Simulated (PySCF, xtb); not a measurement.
Al2(mu-Br)2(F)4 (Al2Br2F4), SMILES [F][Al]([F])[Br].[F][Al]([F])[Br] (of the two monomers; the molecule is their bridged dimer), neutral, multiplicity 1.

GFN2-xTB (xtb 6.7.1) at its own geometry gives an orbital gap of 7.36 eV and a dipole moment of 0.00 D.

The structure is a stationary point at B3LYP-D3(BJ)/def2-SVP. The isomer is the one that the SMILES or the coordinates give; other isomers of the formula were not compared.

What does B3LYP/def2-TZVP in PySCF give? (The exact figures need the calculation; the answer reports its results.)

gap 8.28 eV (levels -9.83 and -1.54 eV), dipole 0.00 D.
